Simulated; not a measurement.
Reactions of CH5FOSeSi, SMILES `OC(F)([SiH3])[SeH]`.

Gas-phase electronic energies from the program, PBE0-D4/def2-TZVP geometries. CCSD(T)/CBS is the MP2 limit (def2-TZVPP, def2-QZVPP) plus CCSD(T) − MP2 in def2-TZVPP, frozen cores. This one scheme is used for every species. DFT in def2-TZVPP. B3LYP here is the variant with VWN-RPA as its local correlation; programs differ in this. Elements past krypton have def2 core potentials. For Br, Se, Te outer-core shells are correlated without core-valence functions, which leaves a few kJ/mol of doubt a bond. Scalar relativity is left out up to krypton. Each species was taken in one conformer, which may not be the lowest.

| reaction | ωB97X-V (eV) | r2SCAN-D4 (eV) | B3LYP-D4 (eV) | PBE-D4 (eV) |
| --- | --- | --- | --- | --- |
| `OC(F)([SiH3])[SeH]` + `OPO` → `OP(O)[SeH]` + `OC(F)[SiH3]` | -0.72 | -0.82 | -0.80 | -0.80 |
| `OC(F)([SiH3])[SeH]` + `[CH3][Zn][F]` → `[F][Zn][CH2][SeH]` + `OC(F)[SiH3]` | 0.10 | 0.20 | 0.14 | 0.21 |
| `OC(F)([SiH3])[SeH]` + `FC1C=N1` → `FC1([SeH])C=N1` + `OC(F)[SiH3]` | 0.05 | 0.10 | 0.07 | 0.10 |
| `OC(F)([SiH3])[SeH]` + `C=CCN` → `C=C([SeH])CN` + `OC(F)[SiH3]` | -0.22 | -0.21 | -0.22 | -0.23 |
| `OC(F)([SiH3])[SeH]` + `ClC[TeH]` → `[SiH3][Te]CCl` + `OC(F)[SeH]` | -0.90 | -0.95 | -0.91 | -0.94 |
| `OC(F)([SiH3])[SeH]` + `O[SiH](S)Cl` → `[SiH3]O[SiH](S)Cl` + `OC(F)[SeH]` | -1.38 | -1.35 | -1.41 | -1.20 |
| `OC(F)([SiH3])[SeH]` + `N[SiH2][AlH2]` → `N[SiH2][AlH][SeH]` + `OC(F)[SiH3]` | -1.78 | -1.83 | -1.80 | -1.77 |
| `OC(F)([SiH3])[SeH]` + `BCl` → `ClB[SeH]` + `OC(F)[SiH3]` | -1.24 | -1.28 | -1.24 | -1.26 |
| `OC(F)([SiH3])[SeH]` + `N=C[SeH]` → `[SiH3]/N=C\[SeH]` + `OC(F)[SeH]` | -0.75 | -0.84 | -0.84 | -0.76 |
| `OC(F)([SiH3])[SeH]` + `N[SiH](F)Br` → `F[SiH](Br)N[SiH3]` + `OC(F)[SeH]` | -0.87 | -0.85 | -0.87 | -0.77 |

Task: Give the CCSD(T)/CBS values in the same order. (Estimate.)

Result: the program gave: -0.74, 0.11, 0.09, -0.21, -0.93, -1.37, -1.83, -1.27, -0.78, -0.87 eV.

Largest T1 diagnostic: 0.016, for `[CH3][Zn][F]`.

Wall-clock times of runs on species here (4 to 12 atoms): PBE-D4/def2-TZVPP single point (23 runs), 0.6 to 9 s each; B3LYP-D4/def2-TZVPP single point (23 runs), 0.7 to 14 s each; MP2/def2-QZVPP single point (19 runs), 6 to 69 s each; PBE0-D4/def2-TZVP vibrational analysis (18 runs), 3.1 s to 5.5 min each. They ran on 2 to 4 threads of various AMD EPYC, Arm Neoverse and Intel Xeon processors (where recorded). Some hosts were shared, so the times are rough. The program was a development build.
